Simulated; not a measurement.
The radium ion Ra4+, 84 electrons, occupied as [Hg] 6p4. Calculated with a radial shooting solver on a logarithmic mesh with Libxc functionals: Dirac Kohn-Sham, BP86, spin-unpolarised, spherical densities, point nucleus; open shells fill j = l - 1/2 first.

Spin-orbit splittings of the eigenvalues, e(l+1/2) - e(l-1/2), with zeta = 2 splitting/(2l+1) and mean radii in bohr:

| shell | occ. | splitting (eV) | zeta (eV) | <r> j=l-1/2 | <r> j=l+1/2 |
|---|---|---|---|---|---|
| 2p | 6 | 3078 | 2052 | 0.04920 | 0.05889 |
| 3p | 6 | 700.6 | 467.1 | 0.1480 | 0.1655 |
| 3d | 10 | 145.2 | 58.07 | 0.1431 | 0.1484 |
| 4p | 6 | 178.4 | 118.9 | 0.3429 | 0.3785 |
| 4d | 10 | 33.11 | 13.24 | 0.3778 | 0.3888 |
| 4f | 14 | 8.234 | 2.352 | 0.3849 | 0.3906 |
| 5p | 6 | 39.21 | 26.14 | 0.7674 | 0.8484 |
| 5d | 10 | 5.596 | 2.239 | 0.9750 | 1.005 |
| 5f | 0 | 0.4548 | 0.1299 | 1.709 | 1.739 |
| 6p | 4 | 6.704 | 4.469 | 1.807 | 1.993 |

Cost: the calculation behind this needed 0.19 s on one thread (processor not recorded).
